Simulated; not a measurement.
Consider the redistribution: `C[CH2][AlH][CH2]C` + `CB(C)O` → `C[CH2][AlH][CH3]` + `CCB(C)O`.

Program: an electronic-structure code. Geometries: PBE0-D4/def2-TZVP. ΔE: electronic, gas phase. CBS: MP2 limit from def2 TZ/QZ plus the TZ coupled-cluster correction, frozen cores. Each species was taken in one conformer, which may not be the lowest.

| species | CCSD(T)/CBS(def2) energy (Eh) |
| --- | --- |
| `C[CH2][AlH][CH2]C` | -400.84332 |
| `CB(C)O` | -180.36349 |
| `C[CH2][AlH][CH3]` | -361.58986 |
| `CCB(C)O` | -219.62144 |

(1) Work out ΔE.

Largest T1 diagnostic among the species: 0.011.

## Answers

(1) ΔE = (-361.58986) + (-219.62144) − (-400.84332) − (-180.36349) = -0.00449 Eh = -0.12 eV.

Leaving LDA and LC-ωPBE aside and taking each functional with its dispersion term where it has one, the values, not all of them listed here, spread over 0.04 eV, from r2SCAN0-D4 to BLYP-D4.

Wall-clock times of runs on species here: PBE0-D4/def2-TZVP vibrational analysis (4 runs), 2 to 5 min each. They ran on 2 to 4 threads of various Arm Neoverse and Intel Xeon processors (where recorded). Some shared hosts; development build.
